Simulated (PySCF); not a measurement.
## Electron correlation in P⁺ (phosphorus, charge +1)

[Ne] 3s2 3p2, high-spin 3P determinant. Computed with PySCF 2.14 in dyall-acv3z (19s12p6d4f, 113 functions), with the non-relativistic Hamiltonian (point nucleus). Frozen: 1s2; 12 electrons correlated; the 18 highest virtual orbitals of each spin left out.

```csv
level,correlation energy (mhartree)
CCSD,-385.16
(T),-5.52
CCSD(T),-390.68
```

Diagnostics: T1 = 0.0073, D1 = 0.0280, largest double amplitude 0.096.

Cost of the coupled-cluster step: roughly 90 core-seconds, for 12 correlated electrons.
